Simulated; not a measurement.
Values are calculated unless marked as measured or tabulated.
Task: Species: Lr+. Configuration: [Rn] 5f14 7s1 7p1 (not the ground configuration). Level of theory: Dirac Kohn-Sham, PBE, spin-unpolarised, spherical densities, point nucleus; open shells fill j = l - 1/2 first (a radial shooting solver on a logarithmic mesh with Libxc functionals). Some entries of the table are withheld. Estimate them.

orbital,occ.,eigenvalue (eV),<1/r> (bohr^-1)
1s1/2,2,-153856.9,154.8
2s1/2,2,-30061.79,40.21
2p1/2,2,-29062.39,39.97
2p3/2,4,-22216.07,26.01
3s1/2,2,-7854.434,14.34
3p1/2,2,-7405.728,14.19
3p3/2,4,-5781.780,10.47
3d3/2,4,-5115.374,10.38
3d5/2,6,-4811.948,9.734
4s1/2,2,-2133.063,(1)
4p1/2,2,-1925.503,6.000
4p3/2,4,-1478.819,4.732
4d3/2,4,-1163.315,(2)
4d5/2,6,-1085.735,(3)
4f5/2,6,-670.0292,4.103
4f7/2,8,-648.1034,4.017
5s1/2,2,-505.7319,2.793
5p1/2,2,(4),2.673
5p3/2,4,(5),2.182
5d3/2,4,-176.6384,1.964
5d5/2,6,-159.3416,1.870
6s1/2,2,-79.7518,1.160
6p1/2,2,-53.4591,1.031
6p3/2,4,-34.8893,0.8176
5f5/2,6,(6),(7)
5f7/2,8,(8),(9)
7s1/2,1,-12.1701,0.3995
6d3/2,0,-9.4729,0.5137
6d5/2,0,-8.5427,0.4760
7p1/2,1,-7.7578,(10)
7p3/2,0,-6.1355,(11)

Result: 
(1) 4s1/2 <1/r> (bohr^-1): 6.131
(2) 4d3/2 <1/r> (bohr^-1): 4.561
(3) 4d5/2 <1/r> (bohr^-1): 4.333
(4) 5p1/2 eigenvalue (eV): -419.0222
(5) 5p3/2 eigenvalue (eV): -300.4248
(6) 5f5/2 eigenvalue (eV): -22.1029
(7) 5f5/2 <1/r> (bohr^-1): 1.368
(8) 5f7/2 eigenvalue (eV): -19.4485
(9) 5f7/2 <1/r> (bohr^-1): 1.323
(10) 7p1/2 <1/r> (bohr^-1): 0.3206
(11) 7p3/2 <1/r> (bohr^-1): 0.2691

Time and hardware: the run behind this took 0.28 s of wall time on one thread (processor not recorded).
